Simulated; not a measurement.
A set of 12 reactions (ligand exchange), with CCSD(T)/CBS values in kJ/mol:

```tsv
reaction	ΔE
`FC[B](Cl)[GaH2]` + `NB1CS1` → `[GaH2][NH]B1CS1` + `FCBCl`	-62.1
`F[CH](F)[GeH2][SiH3]` + `N=C=C(O)F` → `OC(F)=C=N[SiH3]` + `F[CH](F)[GeH3]`	-27.7
`F[CH2][SnH3]` + `OC(F)(F)F` → `FC(F)(F)[O][SnH3]` + `CF`	-80.7
`F[SiH2][SbH2]` + `[OH][GaH2]` → `[GaH2][O][SbH2]` + `F[SiH3]`	25.0
`[OH][Al]([F])[ZnH]` + `O[SiH3]` → `[OH][Al]([F])[O][SiH3]` + `[ZnH2]`	-113.5
`[CH3][AlH][C](=N)O` + `C[SiH2]N` → `[CH3][AlH][NH][SiH2]C` + `N=CO`	-112.1
`B/C=C/CC` + `C#CS` → `BSC#C` + `C=CCC`	-30.2
`CO[SiH](C)O` + `O[SiH](O)O` → `C[SiH](O)O[SiH](O)O` + CH₃OH	-24.3
`CO[SiH2]S` + `[SH][GeH3]` → `CO[SiH2][S][GeH3]` + H₂S	-12.1
`C[SiH2]C(F)F` + `FCS` → `C[SiH2]SCF` + `FCF`	-91.2
`BN([SiH3])[SiH2]F` + `C=C=CN` → `BNC=C=C` + `F[SiH2]N[SiH3]`	-35.5
`F[C]1=[CH][GeH]1[SiH3]` + `[OH][Mg][N]([SiH3])[SiH3]` → `[SiH3][O][Mg][N]([SiH3])[SiH3]` + `F[C]1=[CH][GeH2]1`	-99.9
```

Gas-phase electronic energies from the program, PBE0-D4/def2-TZVP geometries. CCSD(T)/CBS is the MP2 limit (def2-TZVPP, def2-QZVPP) plus CCSD(T) − MP2 in def2-TZVPP, frozen cores. This one scheme is used for every species. DFT in def2-TZVPP. B3LYP here is the variant with VWN-RPA as its local correlation; programs differ in this. def2 core potentials past Kr. For Ga, Ge, Mg, Sb, Sn outer-core shells are correlated without core-valence functions, which leaves a few kJ/mol of doubt a bond. Scalar relativity is left out up to krypton. Each species was taken in one conformer, which may not be the lowest.

(1) Give the mean, mean absolute and largest difference (level minus CCSD(T)/CBS, kJ/mol) for: r2SCAN-D4, B3LYP-D4, ωB97X-V, ωB97M-V, B3LYP, MP2/def2-TZVPP, CCSD/def2-TZVPP, CCSD(T)/def2-TZVPP, HF/def2-QZVPP, MP2/def2-QZVPP, SCS-MP2/def2-QZVPP, HF/CBS(def2), MP2/CBS(def2), CCSD/CBS(def2). (Best estimate.)

The largest T1 diagnostic in the set is 0.016, for `[ZnH2]` (customary mark 0.02).

CCSD(T)/CBS is a level of theory with its own doubt, and the functionals carry their triple-zeta basis error, so these figures describe this set and don't rank the functionals.

## Answers

(1) The program gave:
```csv
level,mean,mean absolute,largest
r2SCAN-D4,0.5,4.2,-13.8
B3LYP-D4,1.6,3.2,14.8
ωB97X-V,1.6,2.1,4.7
ωB97M-V,1.7,1.9,4.7
B3LYP,3.8,5.7,17.8
MP2/def2-TZVPP,-4.8,5.5,-16.9
CCSD/def2-TZVPP,0.1,3.2,12.8
CCSD(T)/def2-TZVPP,-0.4,1.6,-4.7
HF/def2-QZVPP,-3.4,16.3,67.1
MP2/def2-QZVPP,-5.0,5.3,-17.1
SCS-MP2/def2-QZVPP,-4.9,5.4,-12.3
HF/CBS(def2),-3.6,16.5,67.1
MP2/CBS(def2),-4.4,4.8,-17.0
CCSD/CBS(def2),0.5,2.2,12.7
```

Wall-clock times of runs on species here (3 to 15 atoms): PBE0-D4/def2-TZVPP single point (48 runs), 0.25 to 13 s each on 2 to 4 threads, plus one NVIDIA H100 GPU for 4 of the runs; B97M-V/def2-TZVPP single point (37 runs), 0.55 to 13 s each on 2 to 4 threads, plus one NVIDIA H100 GPU for one of the runs; MP2/def2-QZVPP single point (36 runs), 3.2 to 51 s each on 2 to 4 threads, plus one NVIDIA H100 GPU for 6 of the runs; PBE0-D4/def2-TZVP vibrational analysis (37 runs), 2.9 s to 5.1 min each on 2 to 4 threads, plus one NVIDIA H100 GPU for 4 of the runs. They ran on various AMD EPYC, Arm Neoverse and Intel Xeon processors (where recorded). Some hosts and some GPUs were shared, so the times are rough. The program was a development build.
